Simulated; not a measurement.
`FC[SiH2]F` + `[ZnH2]` → `FC[SiH2][ZnH]` + H–F at 600 K and 1 bar (formal exchange of groups at the Si–F bond).

Isolated molecules relaxed with PBE0-D4/def2-TZVP; ΔE leaves out vibrations. CBS: MP2 limit from def2 TZ/QZ plus the TZ coupled-cluster correction, frozen cores. This one scheme is used for every species. Scalar relativity is left out up to krypton. Each species was taken in one conformer, which may not be the lowest.

```
        species  CCSD(T)/CBS energy (Eh)  H − E (kJ/mol)  S (J/(mol·K))
    `FC[SiH2]F`               -529.16787           177.5          378.9
       `[ZnH2]`              -1779.54550            52.6          230.0
`FC[SiH2][ZnH]`              -2208.27836           196.2          433.6
            H–F               -100.39570            42.3          194.0
```

H − E and S are ideal-gas, rigid-rotor, harmonic terms from PBE0-D4/def2-TZVP, for one conformer and one mirror image of each species. 1 Eh = 2625.50 kJ/mol, R = 8.31446 J/(mol·K).

By hand: ΔE, ΔH, ΔS and ΔG.

ΔE = (-2208.27836) + (-100.39570) − (-529.16787) − (-1779.54550) = 0.03931 Eh = 103.2 kJ/mol. Δ(H − E) = 196.2 + 42.3 − 177.5 − 52.6 = 8.4, so ΔH = 111.6 kJ/mol. ΔS = 433.6 + 194.0 − 378.9 − 230.0 = 18.7 J/(mol·K). ΔG = 111.6 − 600 × (18.7)/1000 = 100.4 kJ/mol.

By hand: the equilibrium constant, and the temperature at which ΔG would vanish if ΔH and ΔS stayed fixed.

log₁₀ K = −ΔG/(RT ln 10) = -8.7. ΔG = 0 at ΔH/ΔS = 5968 K, far beyond where these terms or the molecules hold.

ΔH outweighs TΔS. A doubt of 5 kJ/mol in ΔE shifts log₁₀ K by 0.4 here. Other conformers and mirror images would add mixing entropy, several J/(mol·K) or more a flexible species. Modes under 60 cm⁻¹, often nearly free rotors, make the harmonic entropy too high. These are equilibria of isolated gas molecules and say nothing of rates. Largest T1 diagnostic: 0.016 (customary marks: 0.02 for closed shells, 0.045 for open ones).

Wall times of runs on species here (2 to 9 atoms): PBE0-D4/def2-TZVP relaxation (4 runs), 0.76 to 22 s each; PBE0-D4/def2-TZVP vibrational analysis (4 runs), 1.2 s to 1.7 min each. They ran on 2 to 4 threads of Arm Neoverse V1 or Arm Neoverse V2 (where recorded). Some hosts were shared with other jobs. The program was a development build.
